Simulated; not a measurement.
Program: an electronic-structure code.

Input file:

```yaml
crystal:
  periodic: [false, false, false]
  atoms:
    - { symbol: "N", position_ang: [0.274221, 0.410021, 1.469834] }
    - { symbol: Zn, position_ang: [0.221686, -0.238722, -0.241351] }
    - { symbol: S, position_ang: [0.365513, -1.123637, -2.229195] }
    - { symbol: H, position_ang: [-0.458421, 0.103478, 2.100811] }
    - { symbol: H, position_ang: [0.382638, 1.412653, 1.57867] }
    - { symbol: H, position_ang: [-0.785638, -0.563792, -2.67876] }
basis:
  gaussian: { orbitals: def2-mTZVP }
hamiltonian:
  xc: b3lyp
  dispersion: d4
neb:
  order_check: false
  images: 5
  f_tol: 0.05
  max_iterations: 8
  final_atoms:
    - { symbol: H, position_ang: [0.40945819, -1.27501414, -2.5369553] }
    - { symbol: H, position_ang: [0.52477829, 1.3428667, 1.63334949] }
    - { symbol: H, position_ang: [-0.31644989, 0.0342996, 2.15531105] }
    - { symbol: S, position_ang: [-0.69135208, -0.49980598, -2.36731336] }
    - { symbol: Zn, position_ang: [-0.21654477, 0.01825464, -0.30327254] }
    - { symbol: "N", position_ang: [0.29010926, 0.37940017, 1.41888966] }
  initial_path: idpp
```

Run as:

```bash
$ dft run input.yaml --threads 1 --pin off --max-ram 2048MiB --backend cpu --events-out ev --progress --plain --runs-dir out
```

Question: What does the program answer?

Answer: The input was rejected before any iteration.

```
Error: 6 input errors — fix all and re-run
  1. invalid value for `neb.final_atoms`: atom 0 is H but atom 0 of crystal.atoms is N — the final endpoint must list the same atoms in the same order
  2. invalid value for `neb.final_atoms`: atom 1 is H but atom 1 of crystal.atoms is Zn — the final endpoint must list the same atoms in the same order
  3. invalid value for `neb.final_atoms`: atom 2 is H but atom 2 of crystal.atoms is S — the final endpoint must list the same atoms in the same order
  4. invalid value for `neb.final_atoms`: atom 3 is S but atom 3 of crystal.atoms is H — the final endpoint must list the same atoms in the same order
  5. invalid value for `neb.final_atoms`: atom 4 is Zn but atom 4 of crystal.atoms is H — the final endpoint must list the same atoms in the same order
  6. invalid value for `neb.final_atoms`: atom 5 is N but atom 5 of crystal.atoms is H — the final endpoint must list the same atoms in the same order
```

Run time: the B3LYP-D4/def2-mTZVP path search behind this (6 atoms in its input) lasted 0.03 s of wall time on one thread of Intel Xeon Platinum 8488C (Sapphire Rapids). The host was shared, and the program was a development build.
